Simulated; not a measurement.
All-electron atom: As3+ in [Ar] 3d9 4s2 4d1 (not the ground configuration).

Method: scalar-relativistic Kohn-Sham, AM05, spin-unpolarised, spherical densities, finite nucleus; Fermi nuclear charge, rms radius 4.0968 fm; computed with a radial shooting solver on a logarithmic mesh with Libxc functionals.

Energy parts (hartree):
total: -2253.56951
kinetic: 2296.48450
electron-nucleus: -5381.52766
Hartree: 910.45409
exchange-correlation: -78.98044

Orbitals (lengths in bohr, moments of r in powers of bohr):
orbital  occ.  eigenvalue (hartree)     <r^2>       <r^4>
1s          2             -431.9313  0.002792  0.00002007
2s          2             -56.52740   0.04859    0.004086
2p          6             -49.84060   0.03852    0.002980
3s          2              -8.82390    0.4061      0.2625
3p          6              -6.74673    0.4355      0.3220
3d          9              -3.31791    0.5170      0.5786
4s          2              -1.84526     3.114       14.59
4d          1              -0.76595     7.830       97.41

The highest occupied level is 4d at -20.842 eV. Summed over all electrons, <r^2> = 22.47 bohr^2, which gives a Langevin (diamagnetic) susceptibility term of -17.8 x 10^-6 cm^3/mol.

Run time: the run behind this took 0.12 s of wall time on one thread (processor not recorded).
